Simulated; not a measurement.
The multiplicity was assumed; other spin states weren't computed.

These are the program with r2SCAN-D4/def2-SVP values and carry that method's errors. No frequencies were computed at this level.

Input:
```yaml
crystal:
  periodic: [false, false, false]
  atoms:
    - { symbol: Sc, position_ang: [0.000226, 0.00021, 0.104608] }
    - { symbol: C, position_ang: [1.205397, -0.002745, 2.109658] }
    - { symbol: H, position_ang: [2.27963, -0.005277, 2.24361] }
    - { symbol: C, position_ang: [0.376188, 1.144103, 2.110346] }
    - { symbol: H, position_ang: [0.710599, 2.164898, 2.24482] }
    - { symbol: C, position_ang: [-0.970746, 0.709878, 2.11116] }
    - { symbol: H, position_ang: [-1.838219, 1.343246, 2.246314] }
    - { symbol: C, position_ang: [-0.974009, -0.705333, 2.110966] }
    - { symbol: H, position_ang: [-1.844394, -1.334741, 2.245972] }
    - { symbol: C, position_ang: [0.370928, -1.145749, 2.110042] }
    - { symbol: H, position_ang: [0.700625, -2.168106, 2.244261] }
    - { symbol: C, position_ang: [1.84598, 0.001382, -1.354438] }
    - { symbol: H, position_ang: [2.933744, 0.002226, -1.384126] }
    - { symbol: C, position_ang: [1.304043, 1.307129, -1.354706] }
    - { symbol: H, position_ang: [2.072667, 2.076813, -1.384274] }
    - { symbol: C, position_ang: [-0.002373, 1.847027, -1.353656] }
    - { symbol: H, position_ang: [-0.003405, 2.934792, -1.382803] }
    - { symbol: C, position_ang: [-1.308117, 1.304984, -1.352005] }
    - { symbol: H, position_ang: [-2.077799, 2.073657, -1.380199] }
    - { symbol: C, position_ang: [-1.848127, -0.001446, -1.351511] }
    - { symbol: H, position_ang: [-2.935949, -0.002285, -1.378856] }
    - { symbol: C, position_ang: [-1.306029, -1.307051, -1.35212] }
    - { symbol: H, position_ang: [-2.074524, -2.076914, -1.380475] }
    - { symbol: C, position_ang: [0.000437, -1.847075, -1.353242] }
    - { symbol: H, position_ang: [0.001117, -2.934839, -1.382109] }
    - { symbol: C, position_ang: [1.306103, -1.305122, -1.35403] }
    - { symbol: H, position_ang: [2.075909, -2.07366, -1.383007] }
basis:
  gaussian: { orbitals: def2-svp }
hamiltonian:
  xc: r2scan
  dispersion: d4
relax:
  max_steps: 150
```

Output:

```
Functional definition: r2SCAN
3190 factors; their error is unknown
mean field evaluation 1: about -34350.6745 eV, gradient 9.1e1 eV
mean field evaluation 2: about -34279.1790 eV, gradient 2.1e2 eV
mean field evaluation 4: about -34370.3042 eV, gradient 3.7e1 eV
mean field evaluation 8: about -34373.6731 eV, gradient 4.5e-1 eV
mean field evaluation 16: about -34373.5145 eV, gradient 4.6e-3 eV
mean field -34373.51449462 eV, -1263.2033584723 hartree, gradient 5.3e-5 eV, S^2 0.000000; 0 other end points of the search recorded, 0 dependent functions left out
reference -34373.51451674 eV, -1263.2033592852 hartree; 56, 56 occupied and 222, 222 virtual orbitals, 3190 factors
relax step   1: F+E_penalty+E_count = -34373.79988836 eV  Δ(F+E_penalty+E_count) = +0.000e0 eV  max|allowed force component| = 1.137e0 eV/Å  Δτ_max = 0.0000 Å  (35 SCF iters, accepted)
these checks for a lower state are left out or cut short: starts, cluster_reference, orbital_swaps, neighbouring_geometries, increment
3190 factors; their error is unknown
mean field -34373.84181521 eV, -1263.2153872822 hartree, gradient 1.0e-5 eV, S^2 0.000000; 0 other end points of the search recorded, 0 dependent functions left out
reference -34373.84183404 eV, -1263.2153879743 hartree; 56, 56 occupied and 222, 222 virtual orbitals, 3190 factors
relax step   2: F+E_penalty+E_count = -34374.12518107 eV  Δ(F+E_penalty+E_count) = -3.253e-1 eV  max|allowed force component| = 6.958e-1 eV/Å  Δτ_max = 0.1393 Å  (38 SCF iters, accepted)
these checks for a lower state are left out or cut short: starts, cluster_reference, orbital_swaps, neighbouring_geometries, increment
3190 factors; their error is unknown
mean field evaluation 32: about -34374.0262 eV, gradient 4.7e0 eV
mean field -34373.94732205 eV, -1263.2192645870 hartree, gradient 1.7e-5 eV, S^2 0.000000; 0 other end points of the search recorded, 0 dependent functions left out
reference -34373.94734164 eV, -1263.2192653069 hartree; 56, 56 occupied and 222, 222 virtual orbitals, 3190 factors
relax step   3: F+E_penalty+E_count = -34374.23000779 eV  Δ(F+E_penalty+E_count) = -1.048e-1 eV  max|allowed force component| = 1.230e-1 eV/Å  Δτ_max = 0.0501 Å  (32 SCF iters, accepted)
these checks for a lower state are left out or cut short: starts, cluster_reference, orbital_swaps, neighbouring_geometries, increment
3190 factors; their error is unknown
mean field -34373.95013900 eV, -1263.2193681080 hartree, gradient 1.9e-5 eV, S^2 0.000000; 0 other end points of the search recorded, 0 dependent functions left out
reference -34373.95015873 eV, -1263.2193688330 hartree; 56, 56 occupied and 222, 222 virtual orbitals, 3190 factors
relax step   4: F+E_penalty+E_count = -34374.23218837 eV  Δ(F+E_penalty+E_count) = -2.181e-3 eV  max|allowed force component| = 1.629e-2 eV/Å  Δτ_max = 0.0164 Å  (34 SCF iters, accepted)
these checks for a lower state are left out or cut short: starts, cluster_reference, orbital_swaps, neighbouring_geometries, increment
3190 factors; their error is unknown
mean field -34373.95028313 eV, -1263.2193734048 hartree, gradient 2.3e-5 eV, S^2 0.000000; 0 other end points of the search recorded, 0 dependent functions left out
reference -34373.95030286 eV, -1263.2193741297 hartree; 56, 56 occupied and 222, 222 virtual orbitals, 3190 factors
relax step   5: F+E_penalty+E_count = -34374.23223494 eV  Δ(F+E_penalty+E_count) = -4.657e-5 eV  max|allowed force component| = 3.525e-3 eV/Å  Δτ_max = 0.0017 Å  (35 SCF iters, accepted)
3190 factors; their error is unknown
mean field evaluation 64: about -34373.9039 eV, gradient 8.5e0 eV
mean field -34373.95028313 eV, -1263.2193734048 hartree, gradient 2.3e-5 eV, S^2 0.000000; 1 other end points of the search recorded, 0 dependent functions left out
reference -34373.95030286 eV, -1263.2193741297 hartree; 56, 56 occupied and 222, 222 virtual orbitals, 3190 factors
Total energy: -34374.23225466 eV, -1263.2297356673 hartree
Atom 0 at     0.000082     0.000048     0.066431 Å, force    -0.000039    -0.000041     0.003525 eV/Å
Atom 1 at     1.211054    -0.002710     2.181346 Å, force    -0.000443     0.000037    -0.000177 eV/Å
Atom 2 at     2.302276    -0.005192     2.166634 Å, force    -0.000235    -0.000005     0.000579 eV/Å
Atom 3 at     0.377988     1.149425     2.181998 Å, force    -0.000162    -0.000237    -0.001683 eV/Å
Atom 4 at     0.717548     2.186492     2.167840 Å, force    -0.000091    -0.000224     0.000323 eV/Å
Atom 5 at    -0.975165     0.713155     2.182955 Å, force     0.000431    -0.000056    -0.000637 eV/Å
Atom 6 at    -1.856520     1.356605     2.169616 Å, force     0.000166    -0.000171     0.000507 eV/Å
Atom 7 at    -0.978399    -0.708620     2.182961 Å, force     0.000432     0.000004    -0.000785 eV/Å
Atom 8 at    -1.862670    -1.348058     2.169634 Å, force     0.000154     0.000195     0.000489 eV/Å
Atom 9 at     0.372752    -1.151040     2.181990 Å, force    -0.000147     0.000267    -0.001567 eV/Å
Atom 10 at     0.707586    -2.189643     2.167823 Å, force    -0.000084     0.000226     0.000351 eV/Å
Atom 11 at     1.851080     0.001381    -1.430298 Å, force     0.000535     0.000008    -0.000261 eV/Å
Atom 12 at     2.937562     0.002219    -1.301524 Å, force    -0.000182    -0.000002     0.000097 eV/Å
Atom 13 at     1.307524     1.310685    -1.430007 Å, force     0.000929     0.000019    -0.000153 eV/Å
Atom 14 at     2.075199     2.079317    -1.299694 Å, force    -0.000238    -0.000052     0.000093 eV/Å
Atom 15 at    -0.002400     1.852115    -1.429012 Å, force    -0.000885     0.000592    -0.000183 eV/Å
Atom 16 at    -0.003261     2.938429    -1.298661 Å, force     0.000196    -0.000194     0.000075 eV/Å
Atom 17 at    -1.311818     1.308593    -1.427926 Å, force    -0.000034     0.000821    -0.000273 eV/Å
Atom 18 at    -2.080420     2.076254    -1.297589 Å, force     0.000068    -0.000205     0.000115 eV/Å
Atom 19 at    -1.853228    -0.001449    -1.427456 Å, force    -0.000622    -0.000021    -0.000100 eV/Å
Atom 20 at    -2.939348    -0.002270    -1.295338 Å, force     0.000198     0.000016     0.000054 eV/Å
Atom 21 at    -1.309822    -1.310660    -1.427769 Å, force     0.000022    -0.000784    -0.000298 eV/Å
Atom 22 at    -2.077244    -2.079479    -1.297309 Å, force     0.000055     0.000212     0.000102 eV/Å
Atom 23 at     0.000427    -1.852178    -1.428800 Å, force    -0.000887    -0.000637    -0.000199 eV/Å
Atom 24 at     0.001231    -2.938478    -1.298335 Å, force     0.000189     0.000195     0.000060 eV/Å
Atom 25 at     1.309523    -1.308745    -1.429865 Å, force     0.000901    -0.000019    -0.000146 eV/Å
Atom 26 at     2.078367    -2.076190    -1.299446 Å, force    -0.000228     0.000057     0.000090 eV/Å
Dipole moment:     0.000195     0.000028     0.228391 e Å
```

Cost: about 3.0 core-minutes (a rough figure).
